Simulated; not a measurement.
Values are calculated unless marked as measured or tabulated.
At, configuration [Hg] 6p5 (the NIST ground configuration). Level of theory: Dirac Kohn-Sham, PBE, spin-unpolarised, spherical densities, finite nucleus; open shells fill j = l - 1/2 first; Fermi nuclear charge, rms radius 5.5391 fm (a radial shooting solver on a logarithmic mesh with Libxc functionals).

Unscreened Slater integrals over Kohn-Sham orbitals (cm^-1). Large and small components are both included.

F0(6p3/2,6p3/2): 71749
F2(6p3/2,6p3/2): 38126
F0(6p3/2,6p1/2): 76769
G2(6p3/2,6p1/2): 39241
F0(6p3/2,6s1/2): 82182
G1(6p3/2,6s1/2): 46320
F0(6p3/2,5d5/2): 90299
F2(6p3/2,5d5/2): 26018
G1(6p3/2,5d5/2): 8473.7
G3(6p3/2,5d5/2): 7492.9
F0(6p1/2,6p1/2): 83275
F0(6p1/2,6s1/2): 90648
G1(6p1/2,6s1/2): 59814
F0(6p1/2,5d5/2): 102700
G3(6p1/2,5d5/2): 12358
F0(6s1/2,6s1/2): 100790
F0(6s1/2,5d5/2): 119740
G2(6s1/2,5d5/2): 23760
F0(5d5/2,5d5/2): 173550
F2(5d5/2,5d5/2): 91266
F4(5d5/2,5d5/2): 61366

Cost: the calculation behind this needed 0.18 s of wall time on one thread (processor not recorded).
